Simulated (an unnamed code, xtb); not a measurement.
Two isomers of C3H3FSe

Structure I: `F/C=C\C=[Se]`, a singlet. Structure II: `C=CC(F)=[Se]`, a singlet. Both are isolated molecules in the gas phase, relaxed with r2SCAN-D4/def2-SVP; each stands in its lowest conformer found.

I (Å):

```yaml
atoms:
  - { symbol: C, position_ang: [-1.2194, -0.8545, 0.7720] }
  - { symbol: C, position_ang: [-0.5725, -0.4774, -0.3554] }
  - { symbol: C, position_ang: [-0.4022, 0.8886, -0.7479] }
  - { symbol: F, position_ang: [-1.7516, 0.0253, 1.6096] }
  - { symbol: Se, position_ang: [0.4397, 1.4233, -2.2186] }
  - { symbol: H, position_ang: [-1.3645, -1.8903, 1.0969] }
  - { symbol: H, position_ang: [-0.1638, -1.2698, -0.9899] }
  - { symbol: H, position_ang: [-0.8347, 1.6389, -0.0698] }
```

II (Å):

```csv
atom,x (Å),y (Å),z (Å)
C,0.5599,-0.0886,-0.1248
C,-0.6760,0.2544,0.2923
C,-1.8855,-0.2379,-0.3350
F,-1.6488,-1.0608,-1.3620
Se,-3.5431,0.1549,0.1402
H,0.7036,-0.7662,-0.9707
H,1.4494,0.3040,0.3746
H,-0.8283,0.9311,1.1373
```

Quicker runs give these differences E(II) − E(I): GFN2-xTB −0.102 eV; HF/STO-3G −0.311 eV (at GFN2-xTB geometries); r2SCAN-D4/def2-SVP//GFN2-xTB −0.197 eV.

**Question.** Estimate E(II) − E(I) at the level CCSD(T)/def2-SVP + ΔMP2/def2-TZVPP.

**Answer.** Calculated at CCSD(T)/def2-SVP + ΔMP2/def2-TZVPP: E(II) − E(I) = −0.191 eV, so structure II lies lower.

Level by level:

| level | geometry | E(II) − E(I) (eV) | departure from the last row (eV) | job, with rough time for the two |
| --- | --- | --- | --- | --- |
| GFN2-xTB | GFN2-xTB | −0.102 | +0.089 | optimisation |
| HF/STO-3G | GFN2-xTB | −0.311 | −0.120 | single point, 1.2 s |
| r2SCAN-D4/def2-SVP//GFN2-xTB | GFN2-xTB | −0.197 | −0.006 | single point, 6 s |
| r2SCAN-D4/def2-SVP | r2SCAN-D4/def2-SVP | −0.208 | −0.017 | optimisation, 72 s |
| HF/def2-SVP | r2SCAN-D4/def2-SVP | −0.147 | +0.044 | part of the CCSD(T) run |
| MP2/def2-SVP | r2SCAN-D4/def2-SVP | −0.186 | +0.005 | part of the CCSD(T) run |
| CCSD(T)/def2-SVP | r2SCAN-D4/def2-SVP | −0.172 | +0.019 | single point |
| CCSD(T)/def2-SVP + ΔMP2/def2-TZVPP | r2SCAN-D4/def2-SVP | −0.191 |  | single point, 85 s |

As drawn, both hold the same kinds of bond in the same numbers.

The levels shown agree on the order. The largest departure from CCSD(T)/def2-SVP + ΔMP2/def2-TZVPP is that of HF/STO-3G, 0.120 eV. The last row adds to CCSD(T) the change of the MP2 difference between the two basis sets, here −0.019 eV.

With harmonic frequencies from r2SCAN-D4/def2-SVP (ideal gas, rigid rotor, one conformer each, 298.15 K, 1 atm): the zero-point term adds −0.008 eV; ΔH is −0.200 and ΔG −0.193 eV.

The correlated steps freeze 13 core orbitals; the filled d shell of Se is correlated, in a basis made for valence electrons. Run with the unnamed code, xtb 6.7.1; the last row on 2 threads of Intel(R) Xeon(R) Processor @ 2.50GHz (Skylake/Cascade Lake) on a shared host.
